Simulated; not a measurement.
Results of a calculation; reference values are marked as such.
Task: Coherent X-ray form factor from a spherical all-electron density. Level of theory: non-relativistic Kohn-Sham, PBE, spin-polarised, spherical densities, point nucleus (a radial shooting solver on a logarithmic mesh with Libxc functionals).

| sin(theta)/lambda (1/angstrom) | f0 (electrons) |
|---|---|
| 0.05 | 84.104 |
| 0.1 | 81.612 |
| 0.15 | 78.025 |
| 0.2 | 73.927 |
| 0.25 | 69.790 |
| 0.3 | 65.884 |
| 0.4 | 59.006 |
| 0.5 | 53.109 |
| 0.6 | 47.912 |
| 0.8 | 39.475 |
| 1 | 33.209 |
| 1.25 | 27.054 |
| 1.5 | 22.120 |
| 2 | 15.923 |

The species is in the configuration that NIST lists as its ground one. Which atom or ion scatters so?

Result: The actinium ion Ac4+, [Hg] 6p5. Extrapolating in s^2 from the first two rows gives f0(0) = 84.9, near the electron count 85; among species with that count, the fall with angle is slower the higher Z, and the table is that of Z = 89; from so few rows the species is fixed only to a neighbour or two.

Time and hardware: the calculation behind this took 0.26 s on one thread (processor not recorded).
